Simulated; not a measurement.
Ideal-gas functions of ClGaH₄SeSi, SMILES `[SiH3][Se][GaH][Cl]` at 298.15 K and 1 bar, from a frequency run at PBE0-D4/def2-TZVP.

Molar mass 216.25 g/mol, point group Cs (symmetry number 1), electronic degeneracy 1, moments of inertia 115.659, 606.66, 716.413 u Å². Harmonic wavenumbers (cm⁻¹, unscaled): 32, 47, 86, 127, 296, 396, 422, 433, 598, 600, 611, 909, 932, 950, 2026, 2226, 2242, 2245.

Use S(trans) = R[1.5 ln M + 2.5 ln T − 1.1517]; rotational temperatures θ = 24.2544 K / I; S(rot) = R[ln(√π/σ · √(T³/θAθBθC)) + 1.5]; for each mode x = 1.438777 ν̃/T, S = R[x/(eˣ − 1) − ln(1 − e⁻ˣ)] and H = RT x/(eˣ − 1); 1 cm⁻¹ = 0.0119627 kJ/mol; R = 8.31446 J/(mol·K).

By hand: the entropy, in J/(mol·K).

Translation 175.9. Rotation: θ = 0.2097, 0.04, 0.0339 K, giving 122.2. Vibration, mode by mode: 23.85, 20.67, 15.69, 12.51, 6.02, 4.09, 3.70, 3.55, 1.90, 1.88, 1.80, 0.56, 0.51, 0.48, 0.01, 0.00, 0.00, 0.00, in all 97.2. Electronic 0.0. Sum 395.3 J/(mol·K).

By hand: H − E and G − E in kJ/mol, counted from the electronic energy.

Zero-point energy ½ × 15178 × 0.0119627 = 90.8; thermal vibration 13.4; translation, rotation and pV give 4 RT = 9.9. H − E = 114.1 kJ/mol, and G − E = 114.1 − 298.15 × 395.3/1000 = -3.8 kJ/mol.

Vibration gives 25 % of the entropy, 72.7 J/(mol·K) of it from the modes under 150 cm⁻¹: soft modes count most, and the harmonic formula is weakest for them. The sum counts one conformer and one mirror image; others add a mixing term.

Wall-clock times of runs on this molecule (8 atoms): PBE0-D4/def2-TZVP relaxation, 52 s; PBE0-D4/def2-TZVP vibrational analysis, 3.1 min. They ran on one NVIDIA H100 GPU, with 2 threads of AMD EPYC 7R13. The hosts and some GPUs were shared, and the program was a development build.
